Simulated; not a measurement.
The numbers below are computed, except where a source is named.
Lr21+, 82 electrons, occupied as [Hg] 5f(5/2: 2, 7/2: 0). Code: a radial shooting solver on a logarithmic mesh with Libxc functionals. Model: Dirac Kohn-Sham, PBE, spin-unpolarised, spherical densities, finite nucleus; Fermi nuclear charge, rms radius 5.95 fm (estimated from 0.836 A^(1/3) + 0.57 fm). Some entries of the table are withheld. Estimate them.

orbital  occ.  eigenvalue (hartree)  <r> (bohr)
1s1/2       2             -5650.231     0.01143
2s1/2       2             -1118.627     0.04705
2p1/2       2             -1085.622     0.03733
2p3/2       4             -834.6486     0.04918
3s1/2       2             -305.8107      0.1233
3p1/2       2             -290.2132      0.1149
3p3/2       4             -230.6823      0.1360
3d3/2       4             -206.2040      0.1165
3d5/2       6             -195.0492      0.1225
4s1/2       2             -95.97219      0.2651
4p1/2       2             -88.60418      0.2615
4p3/2       4             -72.14589      0.3010
4d3/2       4             -60.56527         (1)
4d5/2       6             -57.68883         (2)
4f5/2       6             -42.47680      0.2852
4f7/2       8             -41.65806      0.2904
5s1/2       2             -35.70281      0.5268
5p1/2       2             -32.53795      0.5380
5p3/2       4             -27.88691      0.6094
5d3/2       4             -23.12966      0.6426
5d5/2       6             -22.38187      0.6625
6s1/2       2             -17.34486      0.9652
5f5/2       2                   (3)      0.7322
5f7/2       0                   (4)      0.7414

Answer. 
(1) 4d3/2 <r> (bohr): 0.2936
(2) 4d5/2 <r> (bohr): 0.3046
(3) 5f5/2 eigenvalue (hartree): -16.67552
(4) 5f7/2 eigenvalue (hartree): -16.50076

The run behind this took 0.19 s (wall time) on one thread (processor not recorded).
